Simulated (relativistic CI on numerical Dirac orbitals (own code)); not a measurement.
# Radial parameters of Lv²⁴⁺

Calculated at this level of theory: Dirac-Coulomb-Breit CI, separate exchange-only KLI orbitals for each configuration, model QED, unscaled Slater integrals (own radial code, finite nucleus).

Slater integrals F^k, G^k are unscaled and averaged over j, outside the closed core [Xe] 4f14 5d10 6p6; ζ comes from projecting the Hamiltonian with its Breit term on Σ l·s of the shell.

- 5f6 6s2: F^2(5f,5f) = 176100, F^4(5f,5f) = 119650, F^6(5f,5f) = 90030, ζ(5f) = 23326 cm⁻¹; <r>(5f) = 0.5795, <r^2>(5f) = 0.3825 (bohr units).
- 5f8: F^2(5f,5f) = 174910, F^4(5f,5f) = 118800, F^6(5f,5f) = 89352, ζ(5f) = 22869 cm⁻¹; <r>(5f) = 0.5836, <r^2>(5f) = 0.388 (bohr units).
- 5f7 6s: F^2(5f,5f) = 175510, F^4(5f,5f) = 119220, F^6(5f,5f) = 89691, ζ(5f) = 23096, G^3(5f,6s) = 66450 cm⁻¹; <r>(5f) = 0.5815, <r^2>(5f) = 0.3852, <r>(6s) = 0.7674, <r^2>(6s) = 0.6533 (bohr units).

Averages of the first 6 configurations, taken without configuration mixing, which lowers the lowest level and can move excited configurations by several eV; other configurations of the list can lie among them:

| Configuration | Parity | States | Average energy above the lowest level (eV) |
| --- | --- | --- | --- |
| 5f6 6s2 | even | 3003 | 41.8 |
| 5f8 | even | 3003 | 110.4 |
| 5f7 6s | odd | 6864 | 74.7 |
| 5f7 7s | odd | 6864 | 379.9 |
| 5f4 6s2 7s2 | even | 1001 | 604.9 |
| 5f6 7s2 | even | 3003 | 659.9 |

Timing: the calculation behind this needed 1 s on one thread (processor not recorded).
